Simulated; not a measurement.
The numbers below are computed, except where a source is named.
Ge4+, configuration [Ne] 3s1 3p6 3d10 4d1 (not the ground configuration).

Code: a radial shooting solver on a logarithmic mesh with Libxc functionals. Model: scalar-relativistic Kohn-Sham, PBE, spin-polarised, spherical densities, point nucleus; open shells are filled with parallel spins first.

Energy parts (eV):
part                       energy
total                  -56810.859
kinetic                 57840.487
electron-nucleus      -135161.070
Hartree                 22614.586
exchange-correlation    -2104.862

Orbitals (lengths in bohr, moments of r in powers of bohr; <r^-3> diverges for s and p1/2; r(90%) holds 90 % of the orbital's charge):
| orbital | occ. | eigenvalue (eV) | <r^-3> | <1/r> | r(90%) |
|---|---|---|---|---|---|
| 1s up | 1 | -11034.20 | - | 32.39 | 0.0840 |
| 1s down | 1 | -11033.40 | - | 32.38 | 0.0840 |
| 2s up | 1 | -1440.215 | - | 7.110 | 0.325 |
| 2s down | 1 | -1439.464 | - | 7.109 | 0.325 |
| 2p up | 3 | -1267.526 | 996.1 | 6.971 | 0.300 |
| 2p down | 3 | -1266.781 | 996.1 | 6.971 | 0.300 |
| 3s up | 1 | -234.6755 | - | 2.306 | 0.921 |
| 3s down | 0 | -232.7355 | - | 2.302 | 0.923 |
| 3p up | 3 | -181.4633 | 138.4 | 2.160 | 0.973 |
| 3p down | 3 | -179.6291 | 138.0 | 2.156 | 0.976 |
| 3d up | 5 | -93.8337 | 15.44 | 1.865 | 1.13 |
| 3d down | 5 | -92.2543 | 15.39 | 1.861 | 1.14 |
| 4s up | 0 | -58.8758 | - | 0.7838 | 2.47 |
| 4s down | 0 | -57.6478 | - | 0.7925 | 2.43 |
| 4p up | 0 | -46.8085 | 16.63 | 0.6872 | 2.79 |
| 4p down | 0 | -45.3510 | 17.49 | 0.7006 | 2.74 |
| 4d up | 1 | -29.9659 | 1.497 | 0.5228 | 3.67 |

The highest occupied level is 4d up at -29.966 eV. The configuration is held as typed, so some empty levels lie below it. Summed over all electrons, <r^2> = 16.56 bohr^2, which gives a Langevin (diamagnetic) susceptibility term of -13.1 x 10^-6 cm^3/mol. The density falls to 0.001 e/bohr^3 at r = 3.63 bohr. Spin moment in Bohr magnetons: 2.

Run on one thread of a shared host, so times are rough (Arm Neoverse V2): 0.16 s of CPU time, 0.16 s wall, 16 iterations on 2476 mesh points.
